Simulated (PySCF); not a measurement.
Highest orbital energy against ionisation energy along the 6p block

Calculated with PySCF 2.14, no spin-orbit coupling. Each cell gives −ε(HOMO) / ΔSCF in eV; NIST values include spin-orbit coupling, (s) semi-empirical, (t) theoretical.

```csv
species,UHF,LDA,PBE,PBE0,r2SCAN,NIST (lowest levels)
"Tl²⁺ (x2c-QZVPPall, spin-free X2C)",28.415 / 28.154,26.131 / 30.749,25.751 / 30.320,26.630 / 29.954,26.053 / 30.169,29.852
"Pb²⁺ (x2c-QZVPPall, spin-free X2C)",30.119 / 29.776,27.817 / 32.596,27.387 / 32.110,28.327 / 31.752,27.604 / 31.882,31.937
"Bi²⁺ (x2c-QZVPPall, spin-free X2C)",23.370 / 23.082,19.760 / 23.928,19.620 / 23.667,20.735 / 23.696,19.965 / 23.761,25.571
"Po²⁺ (x2c-QZVPPall, spin-free X2C)",25.990 / 25.629,21.972 / 26.397,21.841 / 26.136,23.071 / 26.206,22.248 / 26.289,27.3 ± 0.7 (s)
"At²⁺ (x2c-QZVPPall, spin-free X2C)",28.668 / 28.240,24.189 / 28.863,24.079 / 28.623,25.435 / 28.744,24.578 / 28.875,26.58 ± 0.05 (s)
"Rn²⁺ (x2c-QZVPPall, spin-free X2C)",28.171 / 27.535,24.425 / 29.065,24.191 / 28.681,25.458 / 28.690,24.461 / 28.604,29.4 ± 1 (s)
```

Problem. How far is −ε(HOMO) from ΔSCF on average for each method, and why?

Solution. UHF 0.39 eV; LDA -4.55 eV; PBE -4.44 eV; PBE0 -3.23 eV; r2SCAN -4.11 eV. Hartree-Fock orbital energies lack relaxation and so exceed the ΔSCF value; semilocal functionals have convex E(N) from self-interaction, so their HOMO lies far too high; exact exchange moves hybrids part of the way back.
